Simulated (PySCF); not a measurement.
# Levels of Hs¹⁰⁵⁺ from EOM-EA-GCCSD

Reference: closed-shell Hs¹⁰⁶⁺, 1s2; one electron is added. Calculated with PySCF 2.14, two-component X2C-1e with screened spin-orbit coupling, an uncontracted even-tempered set (15 s from 56 bohr⁻², ratio 2.6; 13 p from 73 bohr⁻², ratio 2.6; 6 d from 75 bohr⁻², ratio 2.8; 3 f from 3100 bohr⁻², ratio 2.8); frozen nothing; the 20 highest virtual spinors dropped; of the others 56 kept and the rest restored at second order. No Breit or QED terms. Binding energies in eV.

```json
{"level": "2s1/2", "Koopmans": "49757.2", "second order": "49757.8", "EOM-CCSD": "49757.8"}
{"level": "2p1/2", "Koopmans": "49475.9", "second order": "49476.9", "EOM-CCSD": "49476.9"}
{"level": "2p3/2", "Koopmans": "39814.7", "second order": "39815.1", "EOM-CCSD": "39815.1"}
```

Electric-dipole lines between these computed levels:

```csv
lower,upper,ΔE (eV),vacuum wavelength (nm)
2s1/2,2p1/2,280.94,4.413
2s1/2,2p3/2,9942.7,0.1247
```

Only part of the computed levels is shown.
